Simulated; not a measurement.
Results of a calculation; reference values are marked as such.
Correlation energies from several functionals, in hartree. Species: As [Ar] 3d10 4s2 4p3; At2+ [Hg] 6p3; Rn3+ [Hg] 6p3; Lu2+ [Xe] 4f14 6s1. Code: a radial shooting solver on a logarithmic mesh with Libxc functionals. Model: non-relativistic Kohn-Sham, r2SCAN, spin-polarised, spherical densities, point nucleus; meta-GGA in the generalised Kohn-Sham scheme. Every spin shell is full or empty, so the densities are truly spherical. Functionals are evaluated on that one density, not self-consistently.

| functional | As | At2+ | Rn3+ | Lu2+ |
|---|---|---|---|---|
| PW92 | -2.9280 | -8.7633 | -8.8248 | -7.1398 |
| PZ | -2.9223 | -8.7698 | -8.8316 | -7.1434 |
| Wigner | -1.6711 | -4.4380 | -4.4462 | -3.7150 |
| PBEsol | -1.7862 | -5.7788 | -5.8132 | -4.6483 |
| LYP | -1.5569 | -4.5291 | -4.5510 | -3.7339 |
| P86 | -1.7743 | -5.8049 | -5.8404 | -4.6628 |
| PW91 | -1.6936 | -5.5439 | -5.5791 | -4.4535 |
| AM05 | -2.7032 | -8.2698 | -8.3301 | -6.7108 |
| OP (B88) | -1.4968 | -4.4401 | -4.4632 | -3.6535 |
| TPSS | -1.5628 | -5.1622 | -5.1931 | -4.1401 |
| revTPSS | -1.5879 | -5.2040 | -5.2341 | -4.1760 |
| B95 | -1.8599 | -6.4285 | -6.4831 | -5.1483 |

Timing: 4 timed runs behind this needed 0.16 to 0.27 s of wall time each, on one thread (processor not recorded).
